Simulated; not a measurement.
A set of 12 reactions (group exchange), with CCSD(T)/CBS values in kJ/mol:

```json
{"reaction": "`FC(Cl)C=S` + `FC(F)Br` → `FC(Cl)C(F)(F)Br` + `C=S`", "ΔE": "18.6"}
{"reaction": "`BC([SiH3])C#C` + `[O]1[SiH2][S][GaH]1` → `[SiH3][Ga]1[O][SiH2][S]1` + `BCC#C`", "ΔE": "-17.0"}
{"reaction": "`CC1([SiH3])BC1` + `NCCS` → `NCC([SiH3])S` + `CC1BC1`", "ΔE": "18.7"}
{"reaction": "`C[S][AlH][OH]` + `C[SiH3]` → `C[SiH2][AlH][OH]` + CH₃SH", "ΔE": "112.4"}
{"reaction": "`[SiH3]B(Cl)[SeH]` + CH₄ → `CB(Cl)[SeH]` + SiH₄", "ΔE": "-13.2"}
{"reaction": "`[SiH3][SiH2][TeH]` + `[F][AlH][SH]` → `[F][Al]([SiH3])[SH]` + `[SiH3][TeH]`", "ΔE": "-2.1"}
{"reaction": "`FC(Cl)C=S` + `CBr` → `FC(Cl)CBr` + `C=S`", "ΔE": "7.8"}
{"reaction": "`B/C(N)=[CH]/[SnH3]` + `C[SiH](N)O` → `B[Si](C)(N)O` + `N/C=[CH]/[SnH3]`", "ΔE": "54.8"}
{"reaction": "`CB[SiH2][SiH2][AlH2]` + `BS[SiH3]` → `BS[SiH2]BC` + `[AlH2][SiH2][SiH3]`", "ΔE": "6.8"}
{"reaction": "`C#CCC` + `CCSC` → `CCCCSC` + `C#C`", "ΔE": "19.0"}
{"reaction": "`C=COCCCl` + `C[O][AlH2]` → `C[O][AlH][CH2]Cl` + `C=COC`", "ΔE": "-28.8"}
{"reaction": "`[F][Ga]([Cl])[GeH3]` + `BCO` → `B[CH](O)[GeH3]` + `[F][GaH][Cl]`", "ΔE": "53.1"}
```

Program: an electronic-structure code. Geometries: PBE0-D4/def2-TZVP. ΔE: electronic, gas phase. CCSD(T)/CBS adds triple-zeta CCSD(T) − MP2 to the extrapolated MP2 energy (def2 sets, frozen cores). This one scheme is used for every species. Double bonds are as drawn, so ΔE can hold a change between cis and trans. DFT in def2-TZVPP. B3LYP here is the variant with VWN-RPA as its local correlation; programs differ in this. Elements past krypton have def2 core potentials. For Br, Ga, Ge, Se, Sn, Te outer-core shells are correlated without core-valence functions, which leaves a few kJ/mol of doubt a bond. Scalar relativity is left out up to krypton. Each species was taken in one conformer, which may not be the lowest. Close contacts that the SMILES don't draw, and that count in the energies: Cl···Al 2.55 Å in `C[O][AlH][CH2]Cl`; O···B 1.68 Å in `BCO`.

(1) Give the mean, mean absolute and largest difference (level minus CCSD(T)/CBS, kJ/mol) for: r2SCAN-D4, ωB97X-V, ωB97M-V, B2PLYP, PBE, r2SCAN, PBE0, B3LYP, HF/def2-TZVPP, MP2/def2-TZVPP, CCSD(T)/def2-TZVPP, HF/CBS(def2), MP2/CBS(def2), CCSD/CBS(def2). (An estimate is asked.)

The largest T1 diagnostic in the set is 0.016, for `C=S` (customary mark 0.02).

CCSD(T)/CBS is a level of theory with its own doubt, and the functionals carry their triple-zeta basis error, so these figures describe this set and don't rank the functionals.

Results:

(1) The calculation gave: 
```tsv
level	mean	mean absolute	largest
r2SCAN-D4	1.1	3.5	8.9
ωB97X-V	-0.5	2.8	-8.0
ωB97M-V	0.2	2.6	-6.2
B2PLYP	1.2	3.5	8.9
PBE	0.6	7.1	14.1
r2SCAN	1.2	3.6	10.3
PBE0	0.5	5.3	12.9
B3LYP	0.5	6.3	14.4
HF/def2-TZVPP	-0.7	7.9	-16.2
MP2/def2-TZVPP	2.4	3.4	11.4
CCSD(T)/def2-TZVPP	-0.2	1.4	3.6
HF/CBS(def2)	-0.5	7.9	-16.2
MP2/CBS(def2)	2.7	3.5	10.2
CCSD/CBS(def2)	-0.6	1.5	-3.5
```

Wall-clock times of runs on species here (4 to 18 atoms): PBE0-D4/def2-TZVPP single point (46 runs), 0.25 to 11 s each on 2 to 4 threads, plus one NVIDIA H100 GPU for 4 of the runs; B97M-V/def2-TZVPP single point (37 runs), 0.85 to 18 s each on 2 to 4 threads, plus one NVIDIA H100 GPU for 2 of the runs; PBE0-D4/def2-TZVP relaxation (46 runs), 0.85 s to 2.7 min each on 2 to 4 threads, plus one NVIDIA H100 GPU for 5 of the runs; PBE0-D4/def2-TZVP vibrational analysis (36 runs), 1.7 s to 5.3 min each on 2 to 4 threads, plus one NVIDIA H100 GPU for 2 of the runs. They ran on various AMD EPYC, Arm Neoverse and Intel Xeon processors (where recorded). Some hosts and some GPUs were shared, so the times are rough. The program was a development build.
